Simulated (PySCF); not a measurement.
# Md: ionisation energy

Md [Rn] 5f13 7s2 (2F) → Md+ [Rn] 5f13 7s1 (3F), as a difference of total energies. Calculation: PySCF 2.14, in cc-pVDZ-X2C (9s8p6d4f1g, 100 functions); scalar relativity by spin-free X2C-1e. The calculations carry no spin-orbit coupling.

| method | ionisation energy (eV) |
| --- | --- |
| UHF | 5.329 |
| M06-2X | 6.770 |
| TPSSh | 6.320 |
| revPBE | 6.462 |

The reference lies between the lowest fine-structure levels, while these numbers refer to the centres of the terms.

For comparison: 6.58 ± 0.07 eV (semi-empirical (NIST evaluation); NIST Atomic Spectra Database, ionization energies).
